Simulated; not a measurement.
Two isomers of C2H7FOSi: A = `C[SiH](O)CF`, B = `CO[SiH2]CF`.

Program: an electronic-structure code. Geometries: PBE0-D4/def2-TZVP. ΔE: electronic, gas phase. CBS: MP2 limit from def2 TZ/QZ plus the TZ coupled-cluster correction, frozen cores. DFT in def2-TZVPP. B3LYP here is the variant with VWN-RPA as its local correlation; programs differ in this. One conformer a species, not always the lowest.

A:

Z-matrix (Å, degrees):
```
C
Si 1 1.860
H 1 1.094 2 110.7
H 1 1.092 2 110.9 3 120.0
H 1 1.093 2 110.9 3 -119.6
O 2 1.649 1 112.4 3 -174.5
C 2 1.893 1 109.2 3 63.8
H 2 1.486 1 111.6 3 -56.0
H 6 0.959 2 117.1 1 -65.7
F 7 1.402 2 108.6 1 60.9
H 7 1.095 2 112.0 1 179.7
H 7 1.096 2 112.7 1 -58.6
```

B:

```xyz
12

C    -0.379   -0.817   -1.688
O    -1.123   -0.283   -0.613
Si   -0.549   -0.161    0.916
C     0.798    1.156    1.068
F     1.918    0.791    0.318
H    -1.058   -0.969   -2.528
H     0.072   -1.780   -1.424
H     0.418   -0.133   -1.996
H     0.027   -1.461    1.360
H    -1.689    0.247    1.773
H     0.452    2.130    0.705
H     1.112    1.282    2.111
```

(1) Which isomer does CCSD(T)/CBS put lower? Give the gap. (An estimate is asked.)

(2) Give E(B) − E(A) in kJ/mol with PBE0-D4, B3LYP-D4, PBE-D4, HF/def2-TZVPP, B3LYP, CCSD/def2-TZVPP, ωB97M-V. (Estimate.)

Largest T1 diagnostic: 0.011.

## Answers

(1) The program gave: A, by 107.2 kJ/mol.

(2) Computed: PBE0-D4 105.4, B3LYP-D4 98.3, PBE-D4 103.5, HF/def2-TZVPP 89.6, B3LYP 97.3, CCSD/def2-TZVPP 102.4, ωB97M-V 105.8. None reverses the order clearly.

In def2-TZVPP, CCSD(T) changes the Hartree–Fock value by +13.9 kJ/mol (the triples alone add +1.0 kJ/mol) and MP2 changes it by +20.5 kJ/mol.

Wall-clock times of runs on species here (12 atoms): PBE-D4/def2-TZVPP single point (2 runs), 1.9 to 2.9 s each; PBE0-D4/def2-TZVPP single point (2 runs), 2.3 to 3.4 s each; B97M-V/def2-TZVPP single point, 8.5 s; wB97M-V/def2-TZVPP single point (2 runs), 9 to 12 s each; CCSD(T)/def2-TZVPP single point (2 runs), 2.1 to 2.5 min each; PBE0-D4/def2-TZVP vibrational analysis, 2.9 min. They ran on 4 threads of Arm Neoverse V2 or Intel Xeon Platinum 8259CL. The hosts were shared with other jobs. The program was a development build.
